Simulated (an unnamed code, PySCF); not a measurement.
Lewis adduct: BFH2 (SMILES BF) (first 4 atoms) with H2O (SMILES O); geometry from B3LYP-D3(BJ)/def2-TZVP, rigid monomers moved along the line of their centres of mass till B1···O5 is 1.61 Å.
(charge 0, multiplicity 1):
```xyz
7

B     -0.321     0.543     1.322
F     -0.586    -0.692     0.776
H      0.714     1.048     0.981
H     -1.281     1.233     1.531
O      0.052     0.093     2.826
H      0.797    -0.524     2.800
H     -0.696    -0.385     3.212
```

Interaction energies are E(AB) − E(A) − E(B) at the monomers' geometry in the complex; basis-set methods are counterpoise corrected. Rows marked so take none.

Frozen-core correlation. CBS(a, b) extrapolates the correlation energy as X⁻³ and adds the Hartree–Fock energy of set b. Rows in 3-21G, 6-31G*, STO-3G carry no dispersion term and start afresh at each structure (6-31G* with six Cartesian d functions). MP2/6-31G* freezes PySCF's default core.

Programs: unnamed code; PySCF for 3-21G rows, 6-31G* rows, STO-3G rows, the dispersion terms. Values without a source in brackets are computed.

```csv
level,interaction energy (meV)
HF/STO-3G (no counterpoise),-1656.6
HF/3-21G (no counterpoise),-1265.5
HF/6-31G* (no counterpoise),-598.2
PBE-D4/def2-TZVPPD,-669.8
r2SCAN-D3(BJ)/def2-TZVPPD,-764.4
PBE0/def2-TZVPPD,-737.5
MP2/6-31G* (no counterpoise),-806.3
SCS-MP2/aug-cc-pVTZ,___
"CCSD(T)/CBS(aug-cc-pVDZ, aug-cc-pVTZ)",-668.6
```

### Question
What belongs in the gaps?

### Answer

- SCS-MP2/aug-cc-pVTZ, interaction energy (meV): -546.2
